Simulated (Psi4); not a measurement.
Intended: I4Zr (SMILES [I][Zr]([I])([I])[I]), singlet, at a GFN2-xTB geometry (such geometries of metal compounds can be far from the true shape) (all electrons, no relativity), PBE0/3-21G in Psi4.

The Psi4 input:
```
memory 2 GB

molecule mol {
0 1
Zr   -0.00000000    0.00000000   -0.00000000
I     4.12991566   -1.22731058   -3.04479319
I     1.63514018    0.76241951    4.95764998
I    -2.26479318    4.41068540   -1.80272744
I    -3.50026266   -3.94579435   -0.11012935
}

set {
  basis 3-21g
  reference rks
  scf_type pk
}

energy('pbe0')
print_variables()
```

The log (banner, timings and long lists left out):

```
   @RKS iter  87: -31042.41593970179747    7.13470e-01   2.59969e-02 DIIS/ADIIS
   @RKS iter  88: -31033.87178052626041    8.54416e+00   2.90689e-02 DIIS/ADIIS
   @RKS iter  89: -31012.12694412650671    2.17448e+01   2.08870e-02 DIIS/ADIIS
   @RKS iter  90: -31060.06499369445010   -4.79380e+01   2.31640e-02 DIIS/ADIIS
   @RKS iter  91: -31048.07543376885951    1.19896e+01   2.25854e-02 DIIS/ADIIS
   @RKS iter  92: -31062.04957375705999   -1.39741e+01   2.18945e-02 DIIS/ADIIS
   @RKS iter  93: -31062.76292527630358   -7.13352e-01   2.15108e-02 DIIS/ADIIS
   @RKS iter  94: -31062.57466690943329    1.88258e-01   2.17583e-02 DIIS/ADIIS
   @RKS iter  95: -31068.38605747188922   -5.81139e+00   1.88045e-02 DIIS/ADIIS
   @RKS iter  96: -31077.52706752523954   -9.14101e+00   9.46894e-03 DIIS/ADIIS
   @RKS iter  97: -31060.59611534893338    1.69310e+01   9.55973e-03 DIIS/ADIIS
   @RKS iter  98: -31082.67600797252817   -2.20799e+01   4.87117e-03 DIIS/ADIIS
   @RKS iter  99: -31063.95257526598652    1.87234e+01   1.98908e-02 DIIS/ADIIS
   @RKS iter 100: -31066.03823567249856   -2.08566e+00   1.97696e-02 DIIS/ADIIS

PsiException: Could not converge SCF iterations in 100 iterations.

  Failed to converge.

Traceback (most recent call last):
  File "psi4", line 375, in <module>
  File "<string>", line 27, in <module>
  File "site-packages/psi4/driver/driver.py", line 533, in energy
  File "site-packages/psi4/driver/procrouting/proc.py", line 2760, in run_scf
  File "site-packages/psi4/driver/procrouting/proc.py", line 2047, in scf_helper
  File "site-packages/psi4/driver/procrouting/scf_proc/scf_iterator.py", line 93, in scf_compute_energy
  File "site-packages/psi4/driver/procrouting/scf_proc/scf_iterator.py", line 86, in scf_compute_energy
  File "site-packages/psi4/driver/procrouting/scf_proc/scf_iterator.py", line 609, in scf_iterate

psi4.driver.p4util.exceptions.SCFConvergenceError: Could not converge SCF iterations in 100 iterations.

Printing out the relevant lines from the Psithon --> Python processed input file:
    ""","mol")
    core.IO.set_default_namespace("mol")
    core.set_global_option("BASIS", "3-21g")
    core.set_global_option("REFERENCE", "rks")
    core.set_global_option("SCF_TYPE", "pk")
--> energy('pbe0')
    print_variables()

!-------------------------------------------------------!
!                                                       !
!  Could not converge SCF iterations in 100 iterations. !
!                                                       !
!-------------------------------------------------------!
```

What went wrong, and how is it mended?

Coordinates in bohr were typed where the program reads ångström. The run doesn't converge: `Could not converge SCF iterations in 100 iterations.`. Mend: convert the coordinates to ångström or declare the unit.
```diff
 0 1
-Zr   -0.00000000    0.00000000   -0.00000000
-I     4.12991566   -1.22731058   -3.04479319
-I     1.63514018    0.76241951    4.95764998
-I    -2.26479318    4.41068540   -1.80272744
-I    -3.50026266   -3.94579435   -0.11012935
+Zr   -0.000000    0.000000   -0.000000
+I     2.185457   -0.649465   -1.611235
+I     0.865279    0.403455    2.623475
+I    -1.198477    2.334034   -0.953962
+I    -1.852259   -2.088024   -0.058278
 }
```
The mended run converges to -31084.80169 Eh.
